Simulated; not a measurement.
Reactions of CH7GaSiZn, SMILES `[SiH3][CH2][Zn][GaH2]`.

Calculated with an electronic-structure code (gas phase, PBE0-D4/def2-TZVP geometries, no zero-point term in ΔE). CCSD(T)/CBS adds triple-zeta CCSD(T) − MP2 to the extrapolated MP2 energy (def2 sets, frozen cores). This one scheme is used for every species. Functionals use def2-TZVPP. For Ga, Ge outer-core shells are correlated without core-valence functions, which leaves a few kJ/mol of doubt a bond. Scalar relativity is left out up to krypton. Each species was taken in one conformer, which may not be the lowest. Close contacts that the SMILES don't draw, and that count in the energies: Ga···O 2.22 Å in `CO[CH2][AlH][GaH2]`.

```json
{"reaction": "`[SiH3][CH2][Zn][GaH2]` + `C=C(F)[SiH3]` → `[F][Zn][GaH2]` + `C=C([SiH3])C[SiH3]`", "PBE-D4 (eV)": "-1.35", "PBE0-D4 (eV)": "-1.37", "ωB97X-V (eV)": "-1.41", "CCSD(T)/CBS(def2) (eV)": "-1.50"}
{"reaction": "`[SiH3][CH2][Zn][GaH2]` + `BF` → `[BH2][GaH2]` + `[F][Zn][CH2][SiH3]`", "PBE-D4 (eV)": "1.20", "PBE0-D4 (eV)": "1.25", "ωB97X-V (eV)": "1.15", "CCSD(T)/CBS(def2) (eV)": "1.16"}
{"reaction": "`[SiH3][CH2][Zn][GaH2]` + `[F][GeH2][SiH3]` → `[SiH3][GeH2][GaH2]` + `[F][Zn][CH2][SiH3]`", "PBE-D4 (eV)": "-0.41", "PBE0-D4 (eV)": "-0.39", "ωB97X-V (eV)": "-0.37", "CCSD(T)/CBS(def2) (eV)": "-0.46"}
{"reaction": "`[SiH3][CH2][Zn][GaH2]` + `CO[CH2][AlH][F]` → `[F][Zn][CH2][SiH3]` + `CO[CH2][AlH][GaH2]`", "PBE-D4 (eV)": "0.98", "PBE0-D4 (eV)": "1.01", "ωB97X-V (eV)": "0.98", "CCSD(T)/CBS(def2) (eV)": "1.00"}
```

Largest T1 diagnostic: 0.016, for `[F][Zn][GaH2]`.

Wall-clock times of runs on species here (4 to 15 atoms): PBE-D4/def2-TZVPP single point (11 runs), 0.4 to 4 s each on 2 to 4 threads, plus one NVIDIA H100 GPU for 2 of the runs; PBE0-D4/def2-TZVP vibrational analysis (9 runs), 2.1 s to 4.7 min each on 2 to 4 threads, plus one NVIDIA H100 GPU for 3 of the runs. They ran on various AMD EPYC, Arm Neoverse and Intel Xeon processors (where recorded). Some hosts and some GPUs were shared, and the program was a development build.
